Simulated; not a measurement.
Results of a calculation; reference values are marked as such.
The hassium anion Hs- inside a hard spherical wall (all orbitals vanish at R), configuration held at [Rn] 5f14 6d7 7s2 and not refilled when levels cross. Code: a radial shooting solver on a logarithmic mesh with Libxc functionals. Model: scalar-relativistic Kohn-Sham, LDA (Slater exchange, VWN5 correlation), spin-polarised, spherical densities, point nucleus; open shells are filled with parallel spins first (spin-orbit coupling, left out, can overturn this in heavy ions). Eigenvalues in eV for spin up, with the zero of energy where the potential of the charges vanishes at infinity; a dash marks a level that is unbound or too diffuse for the functional's potential to be trusted. A positive occupied level is held by the wall or, in an anion where self-interaction has pushed it up, behind a barrier. The pressure on the wall is -dE/dV.

| R (bohr) | E (hartree) | kinetic (hartree) | e(6p) | e(5f) | e(7s) | e(6d) | e(7p, empty) | e(7d, empty) | pressure (GPa) |
|---|---|---|---|---|---|---|---|---|---|
| 20 | -42604.5770 | 55418.676 | -40.564 | -35.714 | -2.210 | 0.848 | 2.142 | 2.546 | 0.00148 |
| 15 | -42604.5762 | 55418.664 | -40.217 | -35.377 | -1.926 | 1.166 | 2.901 | 3.942 | 0.00188 |
| 12 | -42604.5752 | 55418.663 | -40.063 | -35.225 | -1.808 | 1.303 | 3.366 | 5.303 | 0.00910 |
| 8 | -42604.5627 | 55418.728 | -39.322 | -34.477 | -1.258 | 1.953 | 4.835 | 9.723 | 0.404 |
| 6 | -42604.4907 | 55419.119 | -37.390 | -32.478 | 0.279 | 3.643 | 7.822 | 16.845 | 5.72 |
| 5 | -42604.3219 | 55419.941 | -34.693 | -29.619 | 2.710 | 6.055 | 12.047 | 25.374 | 27.4 |
| 3.5 | -42602.8492 | 55426.104 | -23.654 | -17.296 | 16.657 | 17.342 | 34.644 | 62.603 | 474 |
| 2.5 | -42595.6056 | 55455.110 | 0.190 | 9.824 | 64.754 | 47.737 | 104.89 | 157.03 | 6450 |
| 1.5 | -42506.7139 | 55778.290 | 158.60 | 139.51 | 431.51 | 257.01 | 553.79 | 671.75 | 305000 |

Time and hardware: 9 timed runs behind this needed 0.48 to 0.85 s of wall time each (median 0.54 s), on one thread (processor not recorded).
